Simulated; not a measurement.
`[CH3][GeH2][CH](F)F` + HI → `FC(F)I` + `[CH3][GeH3]`  (substitution at a C–Ge bond)

Calculated with an electronic-structure code (gas phase, PBE0-D4/def2-TZVP geometries, no zero-point term in ΔE). CCSD(T)/CBS is the MP2 limit (def2-TZVPP, def2-QZVPP) plus CCSD(T) − MP2 in def2-TZVPP, frozen cores. DFT in def2-TZVPP. Elements past krypton have def2 core potentials. For Ge, I outer-core shells are correlated without core-valence functions, which leaves a few kJ/mol of doubt a bond. Scalar relativity is left out up to krypton. One conformer a species, not always the lowest.

`[CH3][GeH2][CH](F)F`:

Z-matrix (Å, degrees):
```
C
Ge 1 1.948
H 1 1.091 2 110.4
H 1 1.091 2 110.5 3 -120.0
H 1 1.090 2 109.8 3 119.9
C 2 1.999 1 108.4 3 -178.1
H 2 1.539 1 111.7 3 63.8
H 2 1.536 1 112.0 3 -60.2
F 6 1.366 2 109.8 1 55.6
F 6 1.363 2 110.9 1 174.0
H 6 1.096 2 114.2 1 -64.7
```

HI:

Cartesian coordinates in Å:
```
I -0.229 -0.333 0.696
H 0.229 0.333 -0.696
```

`FC(F)I`:

Z-matrix (Å, degrees):
```
C
F 1 1.334
I 1 2.153 2 110.0
F 1 1.334 2 108.5 3 -120.3
H 1 1.090 2 110.2 3 119.0
```

`[CH3][GeH3]`:

Cartesian coordinates in Å:
```
C -0.924 -0.446 0.142
Ge 0.818 0.394 -0.126
H -1.661 0.300 0.443
H -1.263 -0.918 -0.780
H -0.861 -1.207 0.921
H 0.731 1.473 -1.221
H 1.860 -0.654 -0.555
H 1.301 1.058 1.176
```

```tsv
level	ΔE (kJ/mol)
B2PLYP	19.5
MP2/def2-TZVPP	21.1
```

(1) What does CCSD(T)/CBS give? (Estimate.)

Largest T1 diagnostic among the species: 0.012.

Answers

(1) Computed: +20.4 kJ/mol. The listed levels differ from it by -0.9, 0.7 kJ/mol.

From PBE to PBE0 (25 % exact exchange), in def2-TZVPP and without D4, ΔE moves by +4.6 kJ/mol.

CCSD(T)/CBS has its own doubt, a few kJ/mol and more with outer-core shells, so smaller differences from it don't rank the levels.

Wall-clock times of runs on species here (2 to 11 atoms): PBE0-D4/def2-TZVPP single point (4 runs), 0.35 to 3 s each on 2 to 4 threads; PBE0-D4/def2-TZVP relaxation (4 runs), 2 to 29 s each on 2 to 4 threads; MP2/def2-QZVPP single point (3 runs), 10 to 29 s each on 2 to 4 threads; PBE0-D4/def2-TZVP vibrational analysis (3 runs), 3.6 to 84 s each on 2 threads. The processor was Arm Neoverse V2 (where recorded). Some hosts were shared with other jobs. The program was a development build.
